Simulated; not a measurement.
Input (CCSD(T)/cc-pVQZ):

Input:
```yaml
crystal:
  periodic: [false, false, false]
  atoms:
    - {symbol: B, position_ang: [-0.80130280, 0.03717200, -0.01324711]}
    - {symbol: N, position_ang: [0.63022564, -0.02923583, 0.01041887]}
    - {symbol: H, position_ang: [-1.44493786, -0.80676648, 0.54991677]}
    - {symbol: H, position_ang: [-1.34513778, 0.93619658, -0.59604221]}
    - {symbol: H, position_ang: [1.20992710, 0.53957348, 0.63517377]}
    - {symbol: H, position_ang: [1.17508306, -0.65021282, -0.59574486]}
basis:
  gaussian:
    orbitals: cc-pVQZ
total_charge: 1
magnetization: {spin_polarized: true, initial_magnetization: 1}
correlation: {method: ccsd_t, electrons: outside_noble_gas}
```

From its output:

```
1342 factors; integrals over basis functions are off by at most 9.9e-4 eV
mean field: 0.79 GiB planned
mean field evaluation 1: about -2201.6976 eV, gradient 3.9e1 eV
mean field evaluation 2: about -2201.6976 eV, gradient 3.9e1 eV
mean field evaluation 4: about -2208.6434 eV, gradient 4.4e0 eV
mean field evaluation 8: about -2209.3707 eV, gradient 2.4e-1 eV
mean field evaluation 16: about -2208.6439 eV, gradient 4.4e0 eV
mean field evaluation 32: about -2202.4275 eV, gradient 1.6e1 eV
mean field evaluation 64: about -2203.8129 eV, gradient 3.6e-1 eV
mean field evaluation 96: about -2203.6142 eV, gradient 3.5e-4 eV
mean field -2209.37220996 eV, -81.1929311497 hartree, gradient 3.1e-6 eV, S^2 0.766007; 1 other end points of the search recorded, 0 dependent functions left out
2 core orbitals not correlated
reference -2209.37220996 eV, -81.1929311497 hartree; 6, 5 occupied and 222, 223 virtual orbitals, 1342 factors
Unfinished report: …
Error: with its amplitudes the run needs 2.52 GiB of memory by its plan, which may be too low or too high, and 2.50 GiB are given; with 4 as "diis_vectors", this plan would fit. The run may then fail to converge or may end on another solution, and other counts may fit too
```

The program stopped with an error.
